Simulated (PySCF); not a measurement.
Isomers of C4H11NOSi.

All values: PBE0/def2-SVPD (PySCF) at GFN2-xTB geometries, gas phase, one conformer each. Core orbitals are frozen in the response; Δα² is half the sum of the squared differences of the principal polarisabilities.

Question: Rank by mean static polarisability, lowest first.
A. `[CH2:1]=[CH:2][CH2:3][N:4]([CH3:5])[SiH2:6][OH:7]` with C1–C2–C3–N4 -129°, C2–C3–N4–C5 68°, C3–N4–Si6–O7 166°, N4–Si6–O7–H -54°
B. `[CH3:1][O:2][Si:3]1([NH2:4])[CH2:5][CH2:6][CH2:7]1` with C1–O2–Si3–N4 41°, O2–Si3–N4–H 42° and 179°, O2–Si3–C5–C6 131°, Si3–C5–C6–C7 -12°, C5–C6–C7–Si3 12°, O2–Si3–C7–C6 -116°
C. `[CH2:1]=[N:2][Si@H:3]([CH3:4])[O:5][CH2:6][CH3:7]` with C1–N2–Si3–C4 -7°, N2–Si3–O5–C6 -57°, Si3–O5–C6–C7 73°

Answer: B (12.18 Å³), C (12.67 Å³), A (12.90 Å³).

Question: Rank by polarisability anisotropy Δα, highest first.
A. `[CH2:1]=[C:2]([CH3:3])[O:4][SiH2:5][NH:6][CH3:7]` with C1–C2–O4–Si5 -2°, C2–O4–Si5–N6 174°, O4–Si5–N6–C7 176°
B. `[H]/[N:5]=[CH:4]/[C:2]([CH3:1])([CH3:3])[SiH2:6][OH:7]` with C1–C2–C4–N5 -174°, C1–C2–Si6–O7 -169°, C2–Si6–O7–H 15°
C. `[CH2:1]=[CH:2][CH2:3][N:4]([CH3:5])[SiH2:6][OH:7]` with C1–C2–C3–N4 -129°, C2–C3–N4–C5 68°, C3–N4–Si6–O7 166°, N4–Si6–O7–H -54°
D. `[CH3:1][O:2][Si:3]1([NH2:4])[CH2:5][CH2:6][CH2:7]1` with C1–O2–Si3–N4 41°, O2–Si3–N4–H 42° and 179°, O2–Si3–C5–C6 131°, Si3–C5–C6–C7 -12°, C5–C6–C7–Si3 12°, O2–Si3–C7–C6 -116°
E. `[CH2:1]=[N:2][Si@H:3]([CH3:4])[O:5][CH2:6][CH3:7]` with C1–N2–Si3–C4 -7°, N2–Si3–O5–C6 -57°, Si3–O5–C6–C7 73°
F. `[CH3:1][CH2:2][CH2:3]/[CH:4]=[N:5]\[SiH2:6][OH:7]` with C1–C2–C3–C4 65°, C2–C3–C4–N5 -117°, C4–N5–Si6–O7 136°, N5–Si6–O7–H 39°

Answer: C (4.95 Å³), A (4.54 Å³), F (4.26 Å³), E (3.43 Å³), D (2.81 Å³), B (1.63 Å³).

Question: Rank by HOMO–LUMO gap, highest first.
A. `[CH2:1]=[C:2]([CH3:3])[O:4][SiH2:5][NH:6][CH3:7]` with C1–C2–O4–Si5 -2°, C2–O4–Si5–N6 174°, O4–Si5–N6–C7 176°
B. `[CH3:1][CH2:2][CH2:3]/[CH:4]=[N:5]\[SiH2:6][OH:7]` with C1–C2–C3–C4 65°, C2–C3–C4–N5 -117°, C4–N5–Si6–O7 136°, N5–Si6–O7–H 39°
C. `[CH3:1][O:2][Si:3]1([NH2:4])[CH2:5][CH2:6][CH2:7]1` with C1–O2–Si3–N4 41°, O2–Si3–N4–H 42° and 179°, O2–Si3–C5–C6 131°, Si3–C5–C6–C7 -12°, C5–C6–C7–Si3 12°, O2–Si3–C7–C6 -116°
D. `[CH2:1]=[CH:2][CH2:3][N:4]([CH3:5])[SiH2:6][OH:7]` with C1–C2–C3–N4 -129°, C2–C3–N4–C5 68°, C3–N4–Si6–O7 166°, N4–Si6–O7–H -54°
E. `[CH2:1]=[N:2][Si@H:3]([CH3:4])[O:5][CH2:6][CH3:7]` with C1–N2–Si3–C4 -7°, N2–Si3–O5–C6 -57°, Si3–O5–C6–C7 73°

Answer: C (7.35 eV), A (7.04 eV), D (6.61 eV), B (6.22 eV), E (6.00 eV).

All values together:

| SMILES | μ (D) | HOMO (eV) | LUMO (eV) | α (Å³) | Δα (Å³) |
| --- | --- | --- | --- | --- | --- |
| CCC/C=N/[SiH2]O | 2.52 | -6.97 | -0.70 | 13.04 | 5.06 |
| [H]/N=C/C(C)(C)[SiH2]O | 3.08 | -7.48 | -0.85 | 12.56 | 1.63 |
| CO[Si]1(N)CCC1 | 1.47 | -6.98 | 0.37 | 12.18 | 2.81 |
| CCC/C=N\[SiH2]O | 2.49 | -6.91 | -0.69 | 12.76 | 4.26 |
| C=N[SiH2]OC(C)C | 1.02 | -7.04 | -0.95 | 12.86 | 4.49 |
| C=C(C)O[SiH2]NC | 0.99 | -6.64 | 0.41 | 12.83 | 4.54 |
| CO[C@@H]1CCN[SiH2]1 | 1.87 | -6.60 | 0.41 | 12.52 | 2.78 |
| CO[Si@@H]1CCCN1 | 0.70 | -6.67 | 0.71 | 12.15 | 3.27 |
| C=CCN(C)[SiH2]O | 1.57 | -6.54 | 0.07 | 12.90 | 4.95 |
| C=N[Si@H](C)OCC | 1.11 | -6.87 | -0.87 | 12.67 | 3.43 |
| O[SiH2]NC1CCC1 | 1.72 | -6.77 | 0.35 | 12.28 | 3.23 |

Conformers: `[CH3:1][CH2:2][CH2:3]/[CH:4]=[N:5]/[SiH2:6][OH:7]` with C1–C2–C3–C4 -66°, C2–C3–C4–N5 134°, C4–N5–Si6–O7 136°, N5–Si6–O7–H 39°; `[H]/[N:5]=[CH:4]/[C:2]([CH3:1])([CH3:3])[SiH2:6][OH:7]` with C1–C2–C4–N5 -174°, C1–C2–Si6–O7 -169°, C2–Si6–O7–H 15°; `[CH3:1][O:2][Si:3]1([NH2:4])[CH2:5][CH2:6][CH2:7]1` with C1–O2–Si3–N4 41°, O2–Si3–N4–H 42° and 179°, O2–Si3–C5–C6 131°, Si3–C5–C6–C7 -12°, C5–C6–C7–Si3 12°, O2–Si3–C7–C6 -116°; `[CH3:1][CH2:2][CH2:3]/[CH:4]=[N:5]\[SiH2:6][OH:7]` with C1–C2–C3–C4 65°, C2–C3–C4–N5 -117°, C4–N5–Si6–O7 136°, N5–Si6–O7–H 39°; `[CH2:1]=[N:2][SiH2:3][O:4][CH:5]([CH3:6])[CH3:7]` with C1–N2–Si3–O4 128°, N2–Si3–O4–C5 62°, Si3–O4–C5–C6 -84°; `[CH2:1]=[C:2]([CH3:3])[O:4][SiH2:5][NH:6][CH3:7]` with C1–C2–O4–Si5 -2°, C2–O4–Si5–N6 174°, O4–Si5–N6–C7 176°; `[CH3:1][O:2][C@@H:3]1[CH2:4][CH2:5][NH:6][SiH2:7]1` with C1–O2–C3–C4 -70°, O2–C3–C4–C5 -154°, C3–C4–C5–N6 41°, C4–C5–N6–Si7 -29°, C5–N6–Si7–C3 7°; `[CH3:1][O:2][Si@@H:3]1[CH2:4][CH2:5][CH2:6][NH:7]1` with C1–O2–Si3–C4 -90°, O2–Si3–C4–C5 -99°, Si3–C4–C5–C6 -32°, C4–C5–C6–N7 45°, C5–C6–N7–Si3 -38°; `[CH2:1]=[CH:2][CH2:3][N:4]([CH3:5])[SiH2:6][OH:7]` with C1–C2–C3–N4 -129°, C2–C3–N4–C5 68°, C3–N4–Si6–O7 166°, N4–Si6–O7–H -54°; `[CH2:1]=[N:2][Si@H:3]([CH3:4])[O:5][CH2:6][CH3:7]` with C1–N2–Si3–C4 -7°, N2–Si3–O5–C6 -57°, Si3–O5–C6–C7 73°; `[OH:1][SiH2:2][NH:3][CH:4]1[CH2:5][CH2:6][CH2:7]1` with H–O1–Si2–N3 -51°, O1–Si2–N3–C4 -52°, Si2–N3–C4–C5 162°, N3–C4–C5–C6 133°, C4–C5–C6–C7 -12°, C5–C6–C7–C4 12°, N3–C4–C7–C6 -132°.

Time and hardware: 11 timed runs behind this (TDDFT PBE0/def2-SVPD; inputs of 18 atoms) took 33 s to 1.8 min of wall time each (median 89 s), on one thread of various Arm Neoverse processors. The hosts were shared with other jobs, which can slow a run.
